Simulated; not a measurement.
Values are calculated unless marked as measured or tabulated.
Bi, 83 electrons, occupied as [Hg] 6p(up 1.875, down 1.125) (fractional occupations, a model configuration).

Level of theory: scalar-relativistic Kohn-Sham, r2SCAN, spin-polarised, spherical densities, finite nucleus; meta-GGA in the generalised Kohn-Sham scheme; Fermi nuclear charge, rms radius 5.5211 fm (a radial shooting solver on a logarithmic mesh with Libxc functionals).

Energy parts (eV):
part                       energy
total                  -585774.23
kinetic                 663961.52
electron-nucleus      -1463827.16
Hartree                 224843.18
exchange-correlation    -10751.77

Orbitals (lengths in bohr, moments of r in powers of bohr; <r^-3> diverges for s and p1/2):
orbital   occ.  eigenvalue (eV)  <r^-3>
1s up        1        -90727.71       -
1s down      1        -90727.70       -
2s up        1        -16332.69       -
2s down      1        -16332.69       -
2p up        3        -13972.69   31040
2p down      3        -13972.68   31040
3s up        1        -3954.804       -
3s down      1        -3954.800       -
3p up        3        -3277.688    7253
3p down      3        -3277.682    7253
3d up        5        -2595.155   870.8
3d down      5        -2595.149   870.8
4s up        1        -915.0403       -
4s down      1        -915.0284       -
4p up        3        -692.2496    1792
4p down      3        -692.2376    1792
4d up        5        -435.9815   191.3
4d down      5        -435.9675   191.3
5s up        1        -160.7667       -
5s down      1        -160.7284       -
4f up        7        -154.3434   39.28
4f down      7        -154.3268   39.28
5p up        3         -98.2909   339.1
5p down      3         -98.2700   338.9
5d up        5         -27.8896   24.24
5d down      5         -27.8271   24.32
6s up        1         -15.1915       -
6s down      1         -14.6161       -
6p up    1.875          -4.9875   26.51
6p down  1.125          -4.3394   26.32

The highest occupied level is 6p down at -4.339 eV. Spin moment in Bohr magnetons: 0.75.

Run time: the run behind this took 0.24 s on one thread (processor not recorded).
